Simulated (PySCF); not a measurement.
What settings do to a single point of [Ce(C4H4)H2]−

The sound run of [Ce(C4H4)H2]− (singlet in the valence; each metal's 4f electrons, 1 of them, lie in its core potential, out of spins and levels) uses PySCF 2.14.0, RKS TPSS, Ce lcecp-1-SVP with ECP47, C def2-SVP, H def2-SVP; non-relativistic Hamiltonian with scalar-relativistic core potentials where named; density fitting; no spin-orbit coupling, grid (50, 194), threshold 1e-8 Eh and 55 cycles, at the relaxed geometry:

```xyz
11

Ce    0.1837    0.0000   -0.6713
C     0.6969    0.7550    1.7116
C    -0.7702    0.7078    1.8667
C    -0.7702   -0.7078    1.8667
C     0.6969   -0.7550    1.7116
H     1.4333    1.4346    2.1650
H    -1.5702    1.4588    1.7805
H    -1.5702   -1.4588    1.7805
H     1.4333   -1.4346    2.1650
H     1.7721    0.0000   -2.3351
H    -1.9306    0.0000   -1.3932
```

There Ce1 has a Mulliken charge of 0.40 e and the dipole about the centre of mass is 1.29 D. Each run below changes one thing and starts from free metal ions and neutral atoms unless it says otherwise; with 55 cycles, smearing, a level shift and second-order steps follow where DIIS fails, and their cycles count. Energy shifts count from the sound run. On f atoms grids over 110 angular points are at least (60, 302).

| change | outcome | cycles | energy shift (eV) | largest force component (eV/Å) | charge on Ce1 (e) | dipole about the centre of mass (D) |
| --- | --- | --- | --- | --- | --- | --- |
| grid (10, 14) | converged | 26 | -1.98 | 25.10 | 0.03 | 4.43 |
| C3 put 0.8 Å from Ce1, limit 100 cycles | not converged | 100 | – | – | – | – |
| threshold 1e-05 | converged | 11 | 0.0000 | 0.01 | 0.40 | 1.28 |

(1) How does the run with this change end: all coordinates × 1.12?

Unsound on purpose, so not properties of the compound: grid (10, 14).

Forces carry noise of the integration grid, about 0.01 to 0.03 eV/Å.

No frequency check is given that shows the relaxed geometry to be a minimum. An lcecp potential fixes the number of 4f electrons, so in runs with it no electron can move into or out of that shell.

Answers

(1) outcome converged, cycles 15, energy shift (eV) 3.40, largest force component (eV/Å) 2.67, charge on Ce1 (e) 0.47, dipole about the centre of mass (D) 0.93.

Timing: 6 timed runs behind this (inputs of 11 atoms; 1 unconverged or failed) lasted 6.9 to 87 s of wall time each (median 27 s), on 2 threads of Intel Xeon 6975P-C (Granite Rapids). The hosts were shared, so the times are rough.
